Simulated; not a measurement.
`CB(Cl)N([SiH3])[SiH3]` + `[SiH3][N]([SiH3])[Mg][Cl]` → `CB(Cl)Cl` + `[SiH3][N]([SiH3])[Mg][N]([SiH3])[SiH3]`  (redistribution)

Gas-phase electronic energies from the program, PBE0-D4/def2-TZVP geometries. CBS: MP2 limit from def2 TZ/QZ plus the TZ coupled-cluster correction, frozen cores. Functionals use def2-TZVPP. For Mg outer-core shells are correlated without core-valence functions, which leaves a few kJ/mol of doubt a bond. One conformer a species, not always the lowest.

(1) Is it downhill or uphill in electronic energy at CCSD(T)/CBS, and by how much? (Best estimate.)

(2) What do these levels give: revPBE-D4, PBE0-D4, B2PLYP, PBE0, r2SCANh, LC-ωPBE, CCSD(T)/def2-SVP, HF/def2-TZVPP, MP2/def2-TZVPP, HF/def2-QZVPP, SCS-MP2/def2-QZVPP, CCSD/CBS(def2)? (An estimate is asked.)

Largest T1 diagnostic among the species: 0.012.

Answers

(1) Computed: Uphill: ΔE = +119.0 kJ/mol.

(2) The calculation gave: revPBE-D4 121.1, PBE0-D4 126.0, B2PLYP 126.4, PBE0 124.3, r2SCANh 123.9, LC-ωPBE 127.6, CCSD(T)/def2-SVP 135.5, HF/def2-TZVPP 141.4, MP2/def2-TZVPP 124.3, HF/def2-QZVPP 141.4, SCS-MP2/def2-QZVPP 121.2, CCSD/CBS(def2) 121.7 kJ/mol.

From PBE to PBE0 (25 % exact exchange), in def2-TZVPP and without D4, ΔE moves by +7.1 kJ/mol. Leaving LDA and LC-ωPBE aside and taking each functional with its dispersion term where it has one, the values, not all of them listed here, spread over 18.0 kJ/mol, from PBE-D4 to BHLYP-D4. LDA lies +7.8 kJ/mol from PBE without D4.

Wall-clock times of runs on species here (7 to 19 atoms): CCSD(T)/def2-SVP single point (4 runs), 1.1 to 11 s each on 2 to 4 threads, plus one NVIDIA H100 GPU for 2 of the runs; PBE0-D4/def2-TZVP vibrational analysis (3 runs), 52 s to 5.3 min each on 3 to 4 threads, plus one NVIDIA H100 GPU for one of the runs. They ran on various AMD EPYC and Arm Neoverse processors (where recorded). Some hosts and some GPUs were shared, so the times are rough. The program was a development build.
